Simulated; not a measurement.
Fm80.3+, configuration [Ne] 3s2 3p5.7 3d2 (fractional occupations, a model configuration).

Method: scalar-relativistic Kohn-Sham, LDA (Slater exchange, Perdew-Wang correlation), spin-unpolarised, spherical densities, finite nucleus; Fermi nuclear charge, rms radius 5.89 fm (estimated from 0.836 A^(1/3) + 0.57 fm); computed with a radial shooting solver on a logarithmic mesh with Libxc functionals.

Energy parts (eV):
| part | energy |
|---|---|
| total | -723701.43 |
| kinetic | 925737.43 |
| electron-nucleus | -1709323.25 |
| Hartree | 67077.96 |
| exchange-correlation | -7193.57 |

Orbitals (lengths in bohr, moments of r in powers of bohr; <r^-3> diverges for s and p1/2):
1s: occ. 2; eigenvalue (eV) -149619.1; <r^4> 1.240e-07
2s: occ. 2; eigenvalue (eV) -34509.13; <r^4> 0.00001577
2p: occ. 6; eigenvalue (eV) -29131.55; <r^-3> 69270; <r^4> 0.00001552
3s: occ. 2; eigenvalue (eV) -13363.05; <r^4> 0.0004652
3p: occ. 5.7; eigenvalue (eV) -11841.88; <r^-3> 19730; <r^4> 0.0005537
3d: occ. 2; eigenvalue (eV) -10865.26; <r^-3> 2071; <r^4> 0.0003896

The highest occupied level is 3d at -10865.3 eV. The electron density at the nucleus is 1.353e+07 e/bohr^3 (large components only). Summed over all electrons, <r^2> = 0.1977 bohr^2, which gives a Langevin (diamagnetic) susceptibility term of -0.157 x 10^-6 cm^3/mol.

Time and hardware: the run behind this took 0.06 s (wall time) on one thread (processor not recorded).
